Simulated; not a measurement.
Species: Th81+. Configuration: [He] 2s2 2p5 (the NIST ground configuration). Method: scalar-relativistic Kohn-Sham, PBEsol, spin-polarised, spherical densities, finite nucleus; open shells are filled with parallel spins first (spin-orbit coupling, left out, can overturn this in heavy ions); Fermi nuclear charge, rms radius 5.7848 fm; computed with a radial shooting solver on a logarithmic mesh with Libxc functionals.

Unscreened Slater integrals over Kohn-Sham orbitals (hartree). They are taken over the spin-up orbitals.

integral,value
"F0(2p,2p)",17.006
"F2(2p,2p)",8.0121
"F0(2p,2s)",16.105
"G1(2p,2s)",9.3356
"F0(2p,1s)",23.261
"G1(2p,1s)",4.4406
"F0(2s,2s)",15.569
"F0(2s,1s)",22.264
"G0(2s,1s)",2.4115
"F0(1s,1s)",68.081

Derived for the open shells (J is the average intra-shell exchange parameter used in DFT+U). 2p: J = F2/5 = 1.602 hartree.

The run behind this took 0.07 s of wall time on one thread (processor not recorded).
